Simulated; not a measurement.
Reactions of CH4ClNOSi (`N[Si]1(Cl)CO1`).

Calculated with an electronic-structure code (gas phase, PBE0-D4/def2-TZVP geometries, no zero-point term in ΔE). CCSD(T)/CBS is the MP2 limit (def2-TZVPP, def2-QZVPP) plus CCSD(T) − MP2 in def2-TZVPP, frozen cores. This one scheme is used for every species. Functionals use def2-TZVPP. Elements past krypton have def2 core potentials. For I outer-core shells are correlated without core-valence functions, which leaves a few kJ/mol of doubt a bond. Each species was taken in one conformer, which may not be the lowest.

```tsv
reaction	CCSD(T)/CBS(def2) (kJ/mol)
`N[Si]1(Cl)CO1` + `[NH2][AlH2]` → `[AlH2][NH][Si]1(Cl)CO1` + NH₃	-9
`N[Si]1(Cl)CO1` + H–F → `N[Si]1(F)CO1` + HCl	-41
`N[Si]1(Cl)CO1` + HI → `N[Si]1(I)CO1` + HCl	11
`N[Si]1(Cl)CO1` → `NC(=O)[SiH2]Cl`	?
```

Fill in the missing values. (An estimate is asked.)

The program gave: `N[Si]1(Cl)CO1` → `NC(=O)[SiH2]Cl`: +62.7 kJ/mol.

Largest T1 diagnostic: 0.015, for `NC(=O)[SiH2]Cl`.

Wall times of runs on species here: CCSD(T)/def2-TZVPP single point (10 runs), 0.25 s to 3.9 min each. They ran on 2 to 4 threads of various AMD EPYC, Arm Neoverse and Intel Xeon processors (where recorded). Some shared hosts; development build.
